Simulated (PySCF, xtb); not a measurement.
Zn(Cl)(SMe) (CH₃ClSZn), SMILES C[S][Zn][Cl].

GFN2-xTB (xtb) at its own geometry gives an orbital gap of 2.77 eV and a dipole moment of 2.39 D.

Coordinates come from a PBE0-D3(BJ)/def2-SVP optimisation. The structure was generated by enumeration; whether it is a known compound was not checked. The values are those of a single conformer.

Question: What does PySCF with PBE/def2-TZVP give? (An estimate is asked for; the answer gives what the named calculation found.)

Answer: gap 3.82 eV (levels -5.91 and -2.09 eV), dipole 2.13 D.
